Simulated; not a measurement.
Problem. Successive ionisation energies (eV) of one element, from differences of total energies of ions in their ground configurations, starting at charge 1: 22.204, 31.174, 40.692, 54.425, 64.955, 75.768, 108.48, 123.14, 182.62, 203.77, 225.33, 247.24, 269.36, 300.74, 324.48, 348.55, 372.91, 397.42, 526.18, 553.76, 581.35, 617.69. Method: scalar-relativistic Kohn-Sham, SCAN, spin-polarised, spherical densities, finite nucleus; open shells are filled with parallel spins first (spin-orbit coupling, left out, can overturn this in heavy ions); meta-GGA in the generalised Kohn-Sham scheme; Fermi nuclear charge, rms radius 5.6951 fm; computed with a radial shooting solver on a logarithmic mesh with Libxc functionals. Which element is it?

Solution. Francium (Z = 87). The first species listed is Fr+ in [Rn], the last Fr22+ in [Kr] 4d10 4f14 5s2 5p3.

Time and hardware: 23 timed runs behind this took 0.25 to 0.41 s of wall time each (median 0.27 s), on one thread (processor not recorded).
